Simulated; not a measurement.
A structure relaxed at r2SCAN-D4/def2-SVP, charge 0, singlet:

```xyz
37

Ni   -0.0211    0.0639    0.1034
O     0.4658   -0.1832    1.8235
C     0.5078   -1.5563    2.0542
C    -0.8916   -2.1908    1.9567
C     1.1063   -1.7954    3.4418
C     1.4378   -2.1448    0.9852
O     0.9753   -1.5871   -0.2746
C     2.0073   -1.4656   -1.2466
H    -1.5666   -1.6580    2.6429
H    -1.2940   -2.0702    0.9366
H    -0.8882   -3.2648    2.2114
H     0.4384   -1.3524    4.1954
H     2.0822   -1.2921    3.5190
H     1.2286   -2.8685    3.6640
H     1.4311   -3.2471    0.8988
H     2.4666   -1.7853    1.1641
H     1.5665   -1.0042   -2.1401
H     2.4084   -2.4629   -1.4963
H     2.8220   -0.8228   -0.8697
O    -0.9244    1.5878    0.4479
C    -0.7881    2.4162   -0.6637
C     0.6704    2.8697   -0.8575
C    -1.7034    3.6282   -0.4788
C    -1.2587    1.5966   -1.8724
O    -0.5640    0.3246   -1.7672
C    -1.2835   -0.7571   -2.3477
H     1.0189    3.3374    0.0752
H     1.3175    1.9976   -1.0522
H     0.7838    3.5873   -1.6885
H    -1.3649    4.1951    0.4012
H    -2.7337    3.2917   -0.2870
H    -1.6930    4.2962   -1.3560
H    -1.0341    2.0326   -2.8634
H    -2.3425    1.4061   -1.7795
H    -0.6958   -1.6700   -2.1839
H    -1.4163   -0.5832   -3.4294
H    -2.2710   -0.8691   -1.8668
```

Task: Give its formula, name or SMILES and point group.

Result: cis-Ni(mmp)2 (C₁₀H₂₂NiO₄). Point group C2 (tolerance 0.1 Å).

Task: Summarise the bond lengths by kind (pairs closer than 1.2 times the sum of covalent radii, bridged metal pairs left out).

Result: 6 × C–C 1.53 to 1.54 Å; 6 × C–O 1.39 to 1.45 Å; 4 × Ni–O 1.80 to 1.97 Å; 22 × C–H 1.10 to 1.11 Å. The metal has 4 neighbours: O 1.80 Å, O 1.97 Å, O 1.80 Å, O 1.97 Å.

The restricted singlet is unstable towards broken spin symmetry in Hartree–Fock (as tested in another run); at r2SCAN-D4/def2-SVP this wasn't settled. At PBE0-D4/def2-TZVP a triplet of charge 0 lies 0.12 eV below the restricted singlet, each at its own geometry.

Cost: the r2SCAN-D4/def2-SVP relaxation behind this (37 atoms in its input) took 31 s on one NVIDIA H100 GPU, with 2 threads of AMD EPYC 7R13. Command: `dft run in.yaml --threads 2 --pin off --events-out ev --progress --plain --max-ram 22528MiB --backend cuda --devices 0, --max-vram 18GiB`. The host and GPU were shared, so the time is rough. The program was a development build.
